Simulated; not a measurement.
The numbers below are computed, except where a source is named.
O I, 8 electrons, occupied as [He] 2s1 2p4 3s1 (not the ground configuration). Level of theory: scalar-relativistic Kohn-Sham, PBEsol, spin-polarised, spherical densities, finite nucleus; open shells are filled with parallel spins first; Fermi nuclear charge, rms radius 2.6991 fm (a radial shooting solver on a logarithmic mesh with Libxc functionals).

Normalised radial functions P(r) = r R(r), r in bohr:

r	2s up	2p up	3s up
0.02457	0.2151	0.0092	0.0486
0.03551	0.2834	0.0184	0.0640
0.05171	0.3590	0.0367	0.0810
0.07472	0.4224	0.0702	0.0951
0.1088	0.4441	0.1311	0.0996
0.1585	0.3732	0.2329	0.0826
0.229	0.1655	0.3826	0.0341
0.3335	-0.1998	0.5810	-0.0500
0.4819	-0.6285	0.7814	-0.1444
0.7018	-0.9493	0.9080	-0.1982
1.014	-0.9584	0.8643	-0.1445
1.477	-0.6594	0.6370	0.0378
2.151	-0.2886	0.3379	0.2782
3.108	-0.0744	0.1216	0.4571
4.527	-0.0090	0.0254	0.4825
6.54	-0.0004	0.0025	0.3098
9.525	0.0000	0.0001	0.1121
13.76	0.0000	0.0000	0.0206

2s up: eigenvalue -35.249 eV, 1 radial node at r = 0.276 bohr, <r> = 1.08 bohr, 90 % of the charge inside 1.70 bohr. 2p up: eigenvalue -20.055 eV, 0 radial nodes, <r> = 1.09 bohr, 90 % of the charge inside 1.85 bohr. 3s up: eigenvalue -2.653 eV, 2 radial nodes at r = 0.271, 1.39 bohr, <r> = 4.66 bohr, 90 % of the charge inside 7.06 bohr.

Cost: the calculation behind this took 0.13 s of wall time on one thread (processor not recorded).
